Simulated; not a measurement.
`C[N](C)[Zn][Cl]` + `O[SiH3]` → `C[N](C)[Zn][O][SiH3]` + HCl at 500 K and 1 bar (ligand exchange at a Zn–Cl bond).

Program: an electronic-structure code. Geometries: PBE0-D4/def2-TZVP. ΔE: electronic, gas phase. CCSD(T)/CBS adds triple-zeta CCSD(T) − MP2 to the extrapolated MP2 energy (def2 sets, frozen cores). This one scheme is used for every species. Scalar relativity is left out up to krypton. Each species was taken in one conformer, which may not be the lowest.

```json
{"species": "`C[N](C)[Zn][Cl]`", "CCSD(T)/CBS energy (Eh)": "-2372.62212", "H − E (kJ/mol)": "263.7", "S (J/(mol·K))": "430.1"}
{"species": "`O[SiH3]`", "CCSD(T)/CBS energy (Eh)": "-366.69042", "H − E (kJ/mol)": "127.4", "S (J/(mol·K))": "292.9"}
{"species": "`C[N](C)[Zn][O][SiH3]`", "CCSD(T)/CBS energy (Eh)": "-2278.90366", "H − E (kJ/mol)": "353.7", "S (J/(mol·K))": "536.8"}
{"species": "HCl", "CCSD(T)/CBS energy (Eh)": "-460.38127", "H − E (kJ/mol)": "32.5", "S (J/(mol·K))": "201.9"}
```

H − E and S are ideal-gas, rigid-rotor, harmonic terms from PBE0-D4/def2-TZVP, for one conformer and one mirror image of each species. 1 Eh = 2625.50 kJ/mol, R = 8.31446 J/(mol·K).

Question: By hand: ΔE, ΔH, ΔS and ΔG.

Answer: ΔE = (-2278.90366) + (-460.38127) − (-2372.62212) − (-366.69042) = 0.02761 Eh = 72.5 kJ/mol. Δ(H − E) = 353.7 + 32.5 − 263.7 − 127.4 = -4.9, so ΔH = 67.6 kJ/mol. ΔS = 536.8 + 201.9 − 430.1 − 292.9 = 15.7 J/(mol·K). ΔG = 67.6 − 500 × (15.7)/1000 = 59.7 kJ/mol.

Question: By hand: the equilibrium constant, and the temperature at which ΔG would vanish if ΔH and ΔS stayed fixed.

Answer: log₁₀ K = −ΔG/(RT ln 10) = -6.2. ΔG = 0 at ΔH/ΔS = 4306 K, far beyond where these terms or the molecules hold.

ΔH outweighs TΔS. A doubt of 5 kJ/mol in ΔE shifts log₁₀ K by 0.5 here. Other conformers and mirror images would add mixing entropy, several J/(mol·K) or more a flexible species. Modes under 60 cm⁻¹, often nearly free rotors, make the harmonic entropy too high. These are equilibria of isolated gas molecules and say nothing of rates. Largest T1 diagnostic: 0.015 (customary marks: 0.02 for closed shells, 0.045 for open ones).

Wall-clock times of runs on species here (2 to 15 atoms): PBE0-D4/def2-TZVP relaxation (4 runs), 0.65 s to 1.7 min each on 2 to 8 threads, plus one NVIDIA H100 GPU for one of the runs; PBE0-D4/def2-TZVP vibrational analysis (4 runs), 1.5 s to 2.9 min each on 2 to 8 threads, plus one NVIDIA H100 GPU for one of the runs. They ran on AMD EPYC 7R13 or Arm Neoverse V2 (where recorded). Some hosts and some GPUs were shared, and the program was a development build.
